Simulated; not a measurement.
The numbers below are computed, except where a source is named.
Fe3+, 23 electrons, occupied as [Ar] 3d4 4p1 (not the ground configuration). Level of theory: scalar-relativistic Kohn-Sham, PBE, spin-polarised, spherical densities, point nucleus; open shells are filled with parallel spins first (a radial shooting solver on a logarithmic mesh with Libxc functionals).

Radial electron density D(r) = 4 pi r^2 rho(r):

```
   r/bohr * D(r) (the largest magnitude, 34.9, reaches the edge; | marks zero)
 0.004253 |   *
 0.004834 |    *
 0.005538 |     *
 0.006294 |      *
 0.007211 |        *
 0.008196 |          *
  0.00939 |             *
  0.01067 |               *
  0.01223 |                   *
   0.0139 |                      *
  0.01592 |                          *
  0.01809 |                              *
  0.02073 |                                   *
  0.02356 |                                       *
  0.02699 |                                           *
  0.03068 |                                              *
  0.03515 |                                                *
  0.03995 |                                                *
  0.04577 |                                                *
  0.05202 |                                              *
   0.0596 |                                            *
  0.06774 |                                         *
   0.0776 |                                       *
   0.0882 |                                      *
    0.101 |                                       *
   0.1148 |                                         *
   0.1316 |                                              *
   0.1495 |                                                  *
   0.1713 |                                                      *
   0.1947 |                                                      *
   0.2231 |                                                   *
   0.2536 |                                            *
   0.2905 |                                    *
   0.3302 |                           *
   0.3783 |                     *
   0.4299 |                   *
   0.4926 |                    *
   0.5598 |                      *
   0.6414 |                        *
    0.729 |                        *
   0.8351 |                      *
   0.9492 |                 *
    1.087 |            *
    1.236 |        *
    1.416 |    *
    1.609 |  *
    1.844 | *
    2.096 |*
    2.401 |*
    2.729 |*
    3.126 *
    3.553 *
    4.071 *
    4.627 *
    5.301 *
    6.025 *
    6.902 *
```

D(r) has 3 maxima, at r = 0.0406, 0.186, 0.678 bohr, and minima at 0.0889, 0.440 bohr, inside which lie 2.11, 10.61 electrons.

Time and hardware: the calculation behind this needed 0.22 s of wall time on one thread of Arm Neoverse N1. The host was shared with other jobs.
